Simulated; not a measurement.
CH5AlN, SMILES `C[N+][AlH2]` (charge 1, multiplicity 3).

Z-matrix (Å, degrees):
```
N
C 1 1.3687
H 2 1.1034 1 110.85
H 2 1.1051 3 109.06 1 121.72
H 2 1.1059 3 108.61 4 117.15
Al 1 1.9308 5 149.60 2 -179.44
H 6 1.5536 1 108.29 5 -69.82
H 6 1.5537 7 143.55 1 179.99
```
Charge +1, spin multiplicity 3.

Frozen-core energies in 6-31g from the program at a geometry from B3LYP-D3(BJ)/def2-TZVP; the HF reference has <S^2> = 2.03 and the T1 diagnostic is 0.019.

```json
[
 {"level": "HF", "energy (Ha)": "-336.78382"},
 {"level": "MP2", "energy (Ha)": "-336.96094"},
 {"level": "CCSD", "energy (Ha)": "-337.00158"}
]
```

Task: Estimate the energies of CCSD(T), CCSDT and CCSDT(Q), and give each level's difference from CCSDT(Q).

Result: 
```tsv
level	energy (Ha)	difference from CCSDT(Q) (mHa)
MP2	-336.96094	45.96
CCSD	-337.00158	5.32
CCSD(T)	-337.00578	1.12
CCSDT	-337.00665	0.24
CCSDT(Q)	-337.00690	0.00
```
